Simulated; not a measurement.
Problem. These are the eigenvalues of the occupied orbitals of an atom or ion with whole-number occupations (hartree). Calculated with a radial shooting solver on a logarithmic mesh with Libxc functionals: scalar-relativistic Kohn-Sham, AM05, spin-polarised, spherical densities, point nucleus.

orbital  eigenvalue
1s up     -3867.841
1s down   -3867.160
2s up     -893.4617
2s down   -892.9053
2p up     -794.4533
2p down   -793.8160
3s up     -362.5031
3p up     -333.7335
4s up     -193.1564

Which element is it, and in what charge state? The configuration may be excited. Open shells, if any, are filled with parallel spins first.

Solution. Z = 86, radon, charge +72: Rn72+ in [Ne] 3s1 3p2 4s1. The list shows which subshells hold electrons but not how many an open one holds; the 1s level, -3867.8 hartree, gives Z - s = 88.0 by -(Z - s)^2/2, which with screening and relativity narrows Z to a few neighbours, and the depths of the outer levels then fix element, charge and occupations together.

Cost: the run behind this needed 0.16 s of wall time on one thread (processor not recorded).
